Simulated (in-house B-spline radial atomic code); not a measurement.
Atomic self-consistent-field run: Mt5+. Level of theory: scalar-relativistic (X2C) PBE0, spin-polarised, spherical fractional occupations, Fermi nucleus of rms radius 6.01962 fm; calculated with a radial B-spline atomic code at the basis-set limit.

Command:
```bash
python run_scf.py task.json out
```
Settings (nuclear radius in fm, mass in u):
```
Z                109
configuration    [Rn] 5f14 6d4
hamiltonian      x2c
method           pbe0
spin_polarised   True
nucleus          fermi
rms_radius       6.01962
atomic_mass      277.15353
speed_of_light   137.035999084
```

Output (hartree, bohr):
```
 radial grid: 70 intervals, B-splines of order 8, outer radius 33.6842 bohr

 iter        energy (Eh)    residual
    1      -43667.855198    2.83e+00
    2      -43676.674980    3.53e-01
    3      -43678.671175    1.28e-01
    4      -43678.774850    4.80e-02
    5      -43678.786499    1.40e-02
    6      -43678.787991    1.41e-03
    7      -43678.788003    1.51e-04
    8      -43678.788003    3.31e-05
    9      -43678.788003    3.68e-06
   10      -43678.788003    2.73e-07

 total energy                    -43678.78800
 kinetic                           60566.0298
 electron-nucleus                -119169.7157
 Hartree                           15601.0905
 exact exchange                     -165.7440
 exchange-correlation               -510.4487

 orbital      occ     eigenvalue          <r>       <r^2>       <1/r>       r_max
 1s up      1.000     -6532.3278   0.00928664 0.000130371     215.365    0.004518
 1s down    1.000     -6532.3284   0.00928664 0.000130371     215.365    0.004518
 2s up      1.000     -1314.4063    0.0421048  0.00218181     53.4774      0.0359
 2s down    1.000     -1314.3991    0.0421047   0.0021818     53.4777      0.0359
 2p up      3.000     -1023.2996    0.0418813  0.00217889     31.5604     0.03184
 2p down    3.000     -1023.2923    0.0418812  0.00217887     31.5605     0.03184
 3s up      1.000      -352.0153     0.111952   0.0145345     18.0285      0.1044
 3s down    1.000      -352.0131     0.111952   0.0145344     18.0284      0.1044
 3p up      3.000      -273.6196     0.119804   0.0168044     12.3643      0.1109
 3p down    3.000      -273.6172     0.119803   0.0168041     12.3643      0.1109
 3d up      5.000      -216.7668      0.11186   0.0146244     10.7093     0.09234
 3d down    5.000      -216.7613     0.111862   0.0146247     10.7092     0.09234
 4s up      1.000      -100.8597     0.240681   0.0656301     7.43627      0.2318
 4s down    1.000      -100.8533     0.240685   0.0656315     7.43599      0.2318
 4p up      3.000       -75.2457     0.265744   0.0804088     5.54476      0.2548
 4p down    3.000       -75.2401     0.265743   0.0804073     5.54462      0.2548
 4d up      5.000       -53.8397     0.276819   0.0881504     4.82307      0.2594
 4d down    5.000       -53.8318     0.276824   0.0881522     4.82288      0.2595
 5s up      1.000       -27.0705     0.480177    0.258066      3.3259      0.4644
 5s down    1.000       -27.0544     0.480229    0.258132     3.32572      0.4644
 5p up      3.000       -18.5611     0.547564    0.336703     2.58191      0.5239
 5p down    3.000       -18.5463     0.547691    0.336839     2.58101       0.524
 4f up      7.000       -34.4830     0.264111    0.080501      4.4372      0.2192
 4f down    7.000       -34.4777     0.264098    0.080492     4.43735      0.2192
 5d up      5.000       -10.9205     0.626241    0.444597     2.14944      0.5819
 5d down    5.000       -10.9053     0.626129    0.444262     2.14901      0.5821
 6s up      1.000        -6.4287      1.00459     1.12446     1.41599      0.9377
 6s down    1.000        -6.3603     0.996288     1.10556     1.43168      0.9339
 6p up      3.000        -4.1815      1.22876     1.68489     1.07185       1.124
 6p down    3.000        -4.0500      1.21613     1.65176     1.08738       1.115
 5f up      7.000        -4.1291     0.774664    0.701438     1.67905      0.6553
 5f down    7.000        -4.1038     0.768555    0.688581     1.68913      0.6547
 6d up      4.000        -2.2517      1.64409     3.03613    0.773376       1.453
```


Caution: exact exchange at fractional occupations of open shells leaves self-interaction of up to several eV.

One-electron X2C: radii and densities carry no picture-change correction, so inner-shell <1/r> comes out high (for 1s by about 2 % at Z = 33, 5 % at 54, 10 % at 75, 30 % at 118) and <r> low.

The calculation behind this needed 0.45 s (wall time) on one thread (processor not recorded).
